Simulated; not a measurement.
The actinium ion Ac8+, 81 electrons, occupied as [Hg] 6p0.5 6d0.5 (fractional occupations, a model configuration).

All-electron calculation, scalar-relativistic Kohn-Sham, r2SCAN, spin-polarised, spherical densities, finite nucleus; open shells are filled with parallel spins first (spin-orbit coupling, left out, can overturn this in heavy ions); meta-GGA in the generalised Kohn-Sham scheme; Fermi nuclear charge, rms radius 5.6697 fm. Program: a radial shooting solver on a logarithmic mesh with Libxc functionals.

Energy parts (eV):
| part | energy |
|---|---|
| total | -698782.74 |
| kinetic | 810407.67 |
| electron-nucleus | -1751223.62 |
| Hartree | 254060.71 |
| exchange-correlation | -12027.50 |

Orbitals (lengths in bohr, moments of r in powers of bohr; <r^-3> diverges for s and p1/2; r(90%) holds 90 % of the orbital's charge):
orbital  occ.  eigenvalue (eV)  <r^-3>       <r^4>      <r^2>  r(90%)
1s up       1        -107212.7       -   2.336e-07  0.0002873  0.0265
1s down     1        -107212.7       -   2.336e-07  0.0002873  0.0265
2s up       1        -19907.88       -  0.00003248   0.004310  0.0939
2s down     1        -19907.85       -  0.00003248   0.004310  0.0939
2p up       3        -16739.19   41330  0.00002868   0.003792  0.0909
2p down     3        -16739.15   41330  0.00002868   0.003792  0.0909
3s up       1        -5051.662       -    0.001147    0.02757   0.228
3s down     1        -5051.643       -    0.001147    0.02757   0.228
3p up       3        -4160.799    9918    0.001339    0.02923   0.237
3p down     3        -4160.773    9917    0.001339    0.02923   0.237
3d up       5        -3344.486    1131    0.001033    0.02433   0.223
3d down     5        -3344.449    1131    0.001033    0.02433   0.223
4s up       1        -1336.335       -     0.02364     0.1285   0.483
4s down     1        -1336.281       -     0.02364     0.1285   0.483
4p up       3        -1043.754    2557     0.03235     0.1488   0.523
4p down     3        -1043.703    2557     0.03234     0.1487   0.523
4d up       5        -733.6243   264.1     0.04142     0.1636   0.558
4d down     5        -733.5630   264.1     0.04141     0.1636   0.558
4f up       7        -400.5753   57.68     0.05163     0.1684   0.589
4f down     7        -400.5055   57.69     0.05160     0.1684   0.589
5s up       1        -362.2965       -      0.4566     0.5703    1.01
5s down     1        -362.1097       -      0.4573     0.5707    1.01
5p up       3        -273.7751   571.7      0.7403     0.7202    1.14
5p down     3        -273.6282   571.1      0.7407     0.7205    1.14
5d up       5        -175.7338   48.09       1.517      1.008    1.37
5d down     5        -175.5316   48.17       1.502      1.004    1.37
6s up       1        -127.8878       -       8.265      2.456    2.08
6s down     1        -126.7963       -       7.982      2.413    2.06
6p up     0.5        -102.4601   129.8       14.38      3.241    2.39
6p down     0        -100.5650   136.2       13.68      3.160    2.36
5f up       0         -86.4502   5.569       6.985      2.074    2.03
5f down     0         -85.3561   5.825       6.311      1.982    1.98
6d up     0.5         -73.6328   10.73       32.78      4.876    2.94
6d down     0         -70.3980   11.61       30.07      4.661    2.88
7s up       0         -64.3872       -       84.43      7.971    3.70
7s down     0         -60.0345       -       79.89      7.690    3.65
7p up       0         -54.3353   49.22       139.4      10.26    4.19
7d up       0         -42.3115   4.407       290.1      14.77    5.03

The highest occupied level is 6d up at -73.633 eV. The configuration is held as typed, so some empty levels lie below it. Spin moment in Bohr magnetons: 1. Summed over all electrons, <r^2> = 30.10 bohr^2, which gives a Langevin (diamagnetic) susceptibility term of -23.8 x 10^-6 cm^3/mol. The spin density at the nucleus is -34.97 e/bohr^3 (1s -1.26, 2s -0.07, 3s 0.86, 4s 1.56, 5s 2.70, 6s -38.75).

Time and hardware: the run behind this needed 0.39 s of wall time on one thread (processor not recorded).
